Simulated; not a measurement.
Species: C12H16, SMILES `CC1(C)C=CC2=C1C=CC2(C)C` (charge 0, multiplicity 1).

Task: Give a relaxed geometry from PBE-D3(BJ)/def2-SVP.

Result: the end point of this relaxation (outside a Z-matrix the atoms follow the SMILES, hydrogens last).
Bond lengths (Å): C1–C2 1.545, C1–H13 1.108, C1–H14 1.109, C1–H15 1.110, C2–C3 1.545, C2–C4 1.530, C2–C7 1.513, C3–H16 1.108, C3–H17 1.110, C3–H18 1.109, C4–C5 1.368, C4–H19 1.100, C5–C6 1.457, C5–H20 1.100, C6–C7 1.373, C6–C10 1.513, C7–C8 1.457, C8–C9 1.368, C8–H21 1.100, C9–C10 1.530, C9–H22 1.100, C10–C11 1.545, C10–C12 1.545, C11–H23 1.109, C11–H24 1.108, C11–H25 1.110, C12–H26 1.108, C12–H27 1.109, C12–H28 1.110. Angles (°): C2–C1–H13 110.9, C2–C1–H14 110.8, C2–C1–H15 110.5, H13–C1–H14 108.4, H13–C1–H15 108.2, H14–C1–H15 107.9, C1–C2–C3 110.6, C1–C2–C4 110.9, C1–C2–C7 111.6, C3–C2–C4 110.9, C3–C2–C7 111.6, C4–C2–C7 100.9, C2–C3–H16 110.9, C2–C3–H17 110.5, C2–C3–H18 110.8, H16–C3–H17 108.2, H16–C3–H18 108.4, H17–C3–H18 107.9, C2–C4–C5 111.0, C2–C4–H19 122.4, C5–C4–H19 126.6, C4–C5–C6 108.2, C4–C5–H20 125.9, C6–C5–H20 125.9, C5–C6–C7 109.6, C5–C6–C10 140.0, C7–C6–C10 110.3, C2–C7–C6 110.3, C2–C7–C8 140.0, C6–C7–C8 109.6, C7–C8–C9 108.2, C7–C8–H21 125.9, C9–C8–H21 125.9, C8–C9–C10 111.0, C8–C9–H22 126.6, C10–C9–H22 122.4, C6–C10–C9 100.9, C6–C10–C11 111.6, C6–C10–C12 111.6, C9–C10–C11 110.9, C9–C10–C12 110.9, C11–C10–C12 110.6, C10–C11–H23 110.8, C10–C11–H24 110.9, C10–C11–H25 110.5, H23–C11–H24 108.4, H23–C11–H25 107.9, H24–C11–H25 108.2, C10–C12–H26 110.9, C10–C12–H27 110.8, C10–C12–H28 110.5, H26–C12–H27 108.4, H26–C12–H28 108.2, H27–C12–H28 107.9.
